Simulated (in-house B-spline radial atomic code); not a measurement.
Inner levels of rutherfordium as electrons are removed. A shift is the extra binding of the orbital against the neutral atom ([Rn] 5f14 6d3/2(2) 7s2). The density at the nucleus is averaged over the nuclear charge. Computed with a radial B-spline atomic code at the basis-set limit: Dirac-Hartree-Fock, jj configuration that fills j = l - 1/2 first, finite nuclei.

A number in brackets counts the electrons of a j subshell.

| ion | configuration | shift of 3p3/2 (eV) | shift of 3p1/2 (eV) | shift of 2s1/2 (eV) | radius of 3p3/2 (bohr) | radius of 3p1/2 (bohr) | radius of 2s1/2 (bohr) | Σ<r²> (bohr²) | change of density at nucleus (bohr⁻³) |
| --- | --- | --- | --- | --- | --- | --- | --- | --- | --- |
| Rf76+ | [Ar] 3d10 | 5050.78 | 5145.1 | 5433.86 | 0.13012 | 0.11072 | 0.046116 | 0.3132 | -194638 |
| Rf77+ | [Ar] 3d3/2(4) 3d5/2(5) | 5229.37 | 5345.82 | 5679.69 | 0.12962 | 0.11035 | 0.046098 | 0.29492 | -188761 |
| Rf78+ | [Ar] 3d3/2(4) 3d5/2(4) | ? | ? | ? | ? | ? | ? | ? | ? |
| Rf79+ | [Ar] 3d3/2(4) 3d5/2(3) | 5590.36 | 5751.49 | 6177.75 | 0.12862 | 0.1096 | 0.046059 | 0.25946 | -176756 |
| Rf80+ | [Ar] 3d3/2(4) 3d5/2(2) | 5772.76 | 5956.43 | 6429.97 | 0.12813 | 0.10922 | 0.046039 | 0.24227 | -170628 |
| Rf81+ | [Ar] 3d3/2(4) 3d5/2(1) | ? | ? | ? | ? | ? | ? | ? | ? |
| Rf82+ | [Ar] 3d3/2(4) | ? | ? | ? | ? | ? | ? | ? | ? |
| Rf83+ | [Ar] 3d3/2(3) | 6337.41 | 6569.47 | 7212.17 | 0.1266 | 0.10811 | 0.045971 | 0.19385 | -150844 |
| Rf84+ | [Ar] 3d3/2(2) | 6534.8 | 6769.83 | 7485.88 | 0.12605 | 0.10774 | 0.045945 | 0.1791 | -143464 |
| Rf85+ | [Ar] 3d3/2(1) | 6733.56 | 6971.62 | 7761.91 | 0.12551 | 0.10738 | 0.045918 | 0.16465 | -135983 |
| Rf86+ | [Ne] 3s2 3p6 | 6933.67 | 7174.83 | 8040.25 | 0.12497 | 0.10701 | 0.04589 | 0.1505 | -128400 |
| Rf87+ | [Ne] 3s2 3p1/2(2) 3p3/2(3) | 7121.49 | 7373.58 | 8291.65 | 0.1245 | 0.10669 | 0.045862 | 0.13162 | -119881 |
| Rf88+ | [Ne] 3s2 3p1/2(2) 3p3/2(2) | 7310.27 | 7573.38 | 8544.61 | 0.12407 | 0.10637 | 0.045834 | 0.11301 | -111275 |

(1) Fill in the row of Rf78+.

(2) Fill in the row of Rf81+.

(3) Fill in the row of Rf82+.

Answers

(1) shift of 3p3/2 (eV): 5409.23; shift of 3p1/2 (eV): 5547.95; shift of 2s1/2 (eV): 5927.66; radius of 3p3/2 (bohr): 0.12912; radius of 3p1/2 (bohr): 0.10997; radius of 2s1/2 (bohr): 0.046079; Σ<r²> (bohr²): 0.27701; change of density at nucleus (bohr⁻³): -182800.

(2) shift of 3p3/2 (eV): 5956.43; shift of 3p1/2 (eV): 6162.78; shift of 2s1/2 (eV): 6684.31; radius of 3p3/2 (bohr): 0.12764; radius of 3p1/2 (bohr): 0.10885; radius of 2s1/2 (bohr): 0.046018; Σ<r²> (bohr²): 0.22542; change of density at nucleus (bohr⁻³): -164417.

(3) shift of 3p3/2 (eV): 6141.37; shift of 3p1/2 (eV): 6370.54; shift of 2s1/2 (eV): 6940.76; radius of 3p3/2 (bohr): 0.12715; radius of 3p1/2 (bohr): 0.10848; radius of 2s1/2 (bohr): 0.045997; Σ<r²> (bohr²): 0.20891; change of density at nucleus (bohr⁻³): -158122.

Time and hardware: 14 timed runs behind this needed 0.22 to 1.7 s of wall time each (median 0.31 s), on one thread (processor not recorded).
